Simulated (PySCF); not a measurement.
Al(Cl)2(OH)(NH3) (AlCl2H4NO), SMILES N.[OH][Al]([Cl])[Cl] (of its parts, which are bonded in the computed structure), neutral, multiplicity 1.

Geometry: r2SCAN-D4/def2-SVP. The structure was generated by enumeration; whether it is a known compound was not checked. Other conformers were not sampled.

Computed with TDA-PBE/def2-SVPD in PySCF.

Vertical excitations. The molecule is in vacuum. State labels are in the subgroup Cs.

```
state  symmetry  energy (eV)  λ (nm)      f          main pairs
-----  --------  -----------  ------  -----  ------------------
S1           A"         5.43     228  0.000     HOMO→LUMO 100 %
S2           A"         5.87     211  0.013   HOMO−1→LUMO 100 %
S3           A'         5.97     208  0.029   HOMO−2→LUMO 100 %
S4           A"         6.08     204  0.018    HOMO−3→LUMO 99 %
S5           A'         6.19     200  0.076    HOMO−4→LUMO 98 %
S6           A"         6.61     188  0.003    HOMO→LUMO+1 99 %
S7           A'         6.65     186  0.045    HOMO−5→LUMO 99 %
S8           A"         7.13     174  0.039  HOMO−1→LUMO+1 88 %
S9           A"         7.25     171  0.009  HOMO−3→LUMO+1 95 %
S10          A'         7.25     171  0.059  HOMO−2→LUMO+1 83 %
T1           A"         5.37     231      0     HOMO→LUMO 100 %
T2           A"         5.81     213      0   HOMO−1→LUMO 100 %
T3           A'         5.90     210      0   HOMO−2→LUMO 100 %
T4           A"         5.99     207      0   HOMO−3→LUMO 100 %
```
Triplets are in the Tamm–Dancoff approximation.
